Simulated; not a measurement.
All-electron atom: neutral darmstadtium in [Rn] 5f14 6d9 7s1 (a chosen configuration; the ground configuration is not known).

Method: Dirac Kohn-Sham, PBE, spin-unpolarised, spherical densities, finite nucleus; open shells fill j = l - 1/2 first; Fermi nuclear charge, rms radius 6.05 fm (estimated from 0.836 A^(1/3) + 0.57 fm); computed with a radial shooting solver on a logarithmic mesh with Libxc functionals.

Energy parts (eV):
| part | energy |
|---|---|
| total | -1226197.97 |
| kinetic | 1715054.82 |
| electron-nucleus | -3363402.43 |
| Hartree | 440588.48 |
| exchange-correlation | -18438.85 |

Orbitals (lengths in bohr, moments of r in powers of bohr; <r^-3> diverges for s and p1/2; r(max) is where P^2 peaks; r(90%) holds 90 % of the orbital's charge):
| orbital | occ. | eigenvalue (eV) | <r^-3> | <1/r> | r(90%) | r(max) |
|---|---|---|---|---|---|---|
| 1s1/2 | 2 | -182191.0 | - | 177.5 | 0.0193 | 0.005544 |
| 2s1/2 | 2 | -36678.80 | - | 47.25 | 0.0673 | 0.03588 |
| 2p1/2 | 2 | -35721.31 | - | 47.81 | 0.0569 | 0.02368 |
| 2p3/2 | 4 | -25936.93 | 69090 | 28.13 | 0.0743 | 0.03533 |
| 3s1/2 | 2 | -9767.789 | - | 16.63 | 0.164 | 0.1030 |
| 3p1/2 | 2 | -9297.675 | - | 16.67 | 0.156 | 0.09384 |
| 3p3/2 | 4 | -6942.687 | 18610 | 11.44 | 0.188 | 0.1165 |
| 3d3/2 | 4 | -6200.923 | 3368 | 11.34 | 0.167 | 0.08817 |
| 3d5/2 | 6 | -5789.077 | 2277 | 10.53 | 0.175 | 0.09375 |
| 4s1/2 | 2 | -2752.785 | - | 7.087 | 0.340 | 0.2282 |
| 4p1/2 | 2 | -2523.446 | - | 7.011 | 0.338 | 0.2225 |
| 4p3/2 | 4 | -1857.796 | 5407 | 5.230 | 0.396 | 0.2640 |
| 4d3/2 | 4 | -1499.223 | 953.7 | 5.062 | 0.394 | 0.2501 |
| 4d5/2 | 6 | -1389.574 | 622.0 | 4.774 | 0.409 | 0.2609 |
| 4f5/2 | 6 | -918.4241 | 168.1 | 4.557 | 0.393 | 0.2139 |
| 4f7/2 | 8 | -886.4244 | 152.8 | 4.449 | 0.400 | 0.2185 |
| 5s1/2 | 2 | -693.9827 | - | 3.264 | 0.663 | 0.4561 |
| 5p1/2 | 2 | -592.5775 | - | 3.162 | 0.680 | 0.4608 |
| 5p3/2 | 4 | -405.2723 | 1513 | 2.471 | 0.799 | 0.5397 |
| 5d3/2 | 4 | -257.1617 | 239.0 | 2.265 | 0.865 | 0.5597 |
| 5d5/2 | 6 | -230.3537 | 152.4 | 2.146 | 0.903 | 0.5824 |
| 5f5/2 | 6 | -57.7337 | 29.22 | 1.751 | 1.13 | 0.6348 |
| 5f7/2 | 8 | -52.3783 | 25.99 | 1.704 | 1.16 | 0.6478 |
| 6s1/2 | 2 | -116.8651 | - | 1.427 | 1.38 | 0.9143 |
| 6p1/2 | 2 | -81.6396 | - | 1.312 | 1.50 | 0.9644 |
| 6p3/2 | 4 | -45.1879 | 271.0 | 1.008 | 1.87 | 1.165 |
| 6d3/2 | 4 | -7.2085 | 22.91 | 0.7107 | 2.84 | 1.444 |
| 6d5/2 | 5 | -4.8124 | 12.83 | 0.6442 | 3.20 | 1.544 |
| 7s1/2 | 1 | -7.9831 | - | 0.4813 | 3.94 | 2.230 |

The highest occupied level is 6d5/2 at -4.812 eV. The electron density at the nucleus is 2.917e+07 e/bohr^3. The density falls to 0.001 e/bohr^3 at r = 4.45 bohr.

Run time: the calculation behind this took 0.21 s of wall time on one thread (processor not recorded).
